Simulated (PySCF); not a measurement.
C7H13GeN.
Numbering: `[N:1]#[C:2][CH2:3][CH:4]1[CH2:5][CH2:6][GeH2:7][CH2:8][CH2:9]1` (hydrogens: H10, H11 on C3; H12 on C4; H13, H14 on C5; H15, H16 on C6; H17, H18 on Ge7; H19, H20 on C8; H21, H22 on C9)

All values: PBE0/pcSseg-1 (PySCF, non-relativistic), on one gas-phase PBE0-D3(BJ)/def2-SVP geometry that isn't relaxed in the solvent. The solvent is an IEF-PCM continuum (van der Waals radii × 1.2). Only the electrostatic response of the medium enters. Spin–orbit coupling is left out although an atom past zinc is present.

Gas phase at PBE0/pcSseg-1: HOMO -7.94 eV, LUMO 0.55 eV, dipole 3.75 D.

Question: What does the continuum do to the energy, the frontier levels and the dipole at PBE0/pcSseg-1 in cyclohexane and dichloromethane?

Answer: 
```
        solvent      ε  E(solvent) − E(gas) (kJ/mol)  polarisation term (kJ/mol)  distortion of the solute (kJ/mol)  HOMO (eV)  LUMO (eV)  dipole (D)
    cyclohexane  2.017                        -11.14                      -12.17                               1.03      -7.76       0.64        4.15
dichloromethane   8.93                        -24.01                      -28.96                               4.95      -7.61       0.67        4.63
```

The first energy column is the sum of the next two and covers electrostatics alone. From cyclohexane to dichloromethane the lowering changes by a factor 2.15, Onsager's factor (ε − 1)/(2ε + 1) by 2.08 and ε itself by 4.4.

Question: Which radius a makes the point-dipole formula ΔE = −[(ε − 1)/(2ε + 1)]·μ²/a³ give the value in dichloromethane, with the gas-phase dipole?

Answer: μ = 1.475 au and |ΔE| = 0.00914 Eh give a = 2.46 Å; the farthest nucleus lies 4.18 Å from the centroid of the nuclei, so such a sphere wouldn't even hold the nuclei. The formula assumes a rigid point dipole at the centre of a sphere.

Question: Which Mulliken charges (PBE0/pcSseg-1) respond most in cyclohexane (means over atoms taken as equivalent)?

Answer: 
```tsv
atoms	environment	gas (e)	solvent (e)	change
N1	nitrile nitrogen	-0.253	-0.289	-0.036
C2	nitrile carbon	+0.065	+0.078	+0.013
H10/H11	methylene hydrogen	+0.167	+0.176	+0.009
H17	Ge–H hydrogen	-0.012	-0.018	-0.006
H18	Ge–H hydrogen	-0.007	-0.012	-0.005
Ge7	germanium bonded to 2 C and 2 H	+0.392	+0.397	+0.005
```

Question: How do the nuclear quadrupole coupling constants eQVzz/h respond in cyclohexane?

Answer: 
```
    nucleus  Q (barn)  gas (MHz)  solvent (MHz)  η gas  η solvent
  14N at N1   0.02044      -4.48          -4.32   0.05       0.05
73Ge at Ge7    -0.196      -5.22          -6.49   0.75       0.42
```

Time: 1.8 min wall; peak memory 1.5 GiB. Hardware: an Arm Neoverse N1 with one thread, no GPU, shared host. This is the whole shielding run at PBE0/pcSseg-1 in dichloromethane, SCF included.
